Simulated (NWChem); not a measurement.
```tsv
	SMILES	formula	geometry optimised at
A	[OH][AlH2]	AlH3O	PBE0/def2-SVP
B	FB(S)S	BH2S2F	PBE0/def2-SVP
C	[SH][Ga]([SH])[F]	GaH2S2F	PBE0/def2-SVP
D	[SH][In]([F])[SH]	InH2S2F	PBE0/def2-SVP
```

Question: Rank by lowest singlet excitation energy, lowest first, as NWChem gives it at B3LYP/def2-SVPD, TDA; def2 core potentials past Kr. Flexible species stand in one conformer each, which need not be the lowest.

Answer: D (3.96 eV), C (4.91 eV), B (5.51 eV), A (5.77 eV)
